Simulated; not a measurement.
Mulliken charges of `C[O][W]([F])([F])(=[S])[Cl]` from r2SCAN/def2-TZVPP (PBE0-D4/def2-TZVP geometry).

```tsv
atom	x (Å)	y (Å)	z (Å)	charge (e)
C1	0.415	-1.726	0.085	0.012
O2	-0.254	-0.524	0.325	-0.309
W3	-0.431	1.262	-0.035	1.032
F4	-1.979	0.893	-1.005	-0.287
F5	-0.304	2.733	-1.162	-0.273
S6	-1.009	2.091	1.811	-0.156
Cl7	1.875	1.324	-0.095	-0.267
H8	1.480	-1.516	-0.054	0.083
H9	0.277	-2.383	0.945	0.082
H10	0.013	-2.205	-0.812	0.084
```

Problem. By hand: the dipole of these point charges (1 e Å = 4.8032 D).

Solution. Σ q r = (0.093, -0.745, 0.218) e Å, of length 0.782 e Å = 3.76 D.

Problem. How does the dipole of the full density compare? (An estimate is asked.)

Solution. Computed: (0.147, -0.764, 0.081) e Å, 3.76 D; the point charges give 1.00 times that, at 11° from its direction.

Point charges leave out the atoms' own dipoles, such as those of lone pairs, and Mulliken's split depends on the basis, so the close match here is no proof of good charges.

Wall times of runs on this molecule (10 atoms): PBE0-D4/def2-TZVPP single point, 8 s; PBE0-D4/def2-TZVP relaxation, 3 min; PBE0-D4/def2-TZVP vibrational analysis, 7.6 min. They ran on 4 threads of Intel Xeon Platinum 8259CL. The hosts were shared, and the program was a development build.
